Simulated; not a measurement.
Compare A (`N[SiH2]CCF`) with its isomer B (`CC(N)[SiH2]F`).

Computed with an electronic-structure code on PBE0-D4/def2-TZVP structures; ΔE is electronic, products minus reactants. CCSD(T)/CBS is the MP2 limit (def2-TZVPP, def2-QZVPP) plus CCSD(T) − MP2 in def2-TZVPP, frozen cores. Functionals use def2-TZVPP. B3LYP here is the variant with VWN-RPA as its local correlation; programs differ in this. Each species was taken in one conformer, which may not be the lowest.

(1) Which is lower in electronic energy at CCSD(T)/CBS, and by how much? (Estimate.)

(2) Give E(B) − E(A) in kJ/mol with B3LYP-D4, MP2/def2-TZVPP, B3LYP, CCSD/def2-TZVPP, PBE-D4, PBE0-D4, ωB97M-V. (Estimate.)

Largest T1 diagnostic: 0.011.

Answers

(1) The program gave: B, by 83.5 kJ/mol.

(2) The program gave: B3LYP-D4 -78.7, MP2/def2-TZVPP -86.2, B3LYP -75.4, CCSD/def2-TZVPP -80.7, PBE-D4 -78.0, PBE0-D4 -77.1, ωB97M-V -77.8. None reverses the order clearly.

The D4 term adds −3.3 kJ/mol with B3LYP and −1.7 kJ/mol with PBE0; it sums over pairs of atoms, weighted by their polarisabilities, and B3LYP, whose exchange is more repulsive, gets the larger term. In def2-TZVPP, CCSD(T) changes the Hartree–Fock value by −9.2 kJ/mol (the triples alone add −1.0 kJ/mol) and MP2 changes it by −13.7 kJ/mol.

Wall-clock times of runs on species here (13 atoms): PBE-D4/def2-TZVPP single point (2 runs), 2 to 2.9 s each; B97M-V/def2-TZVPP single point, 6 s; MP2/def2-QZVPP single point (2 runs), 20 to 32 s each; CCSD(T)/def2-TZVPP single point (2 runs), 2.1 to 4.6 min each. They ran on 4 threads of Arm Neoverse V1 or Intel Xeon Platinum 8488C. The hosts were shared with other jobs. The program was a development build.
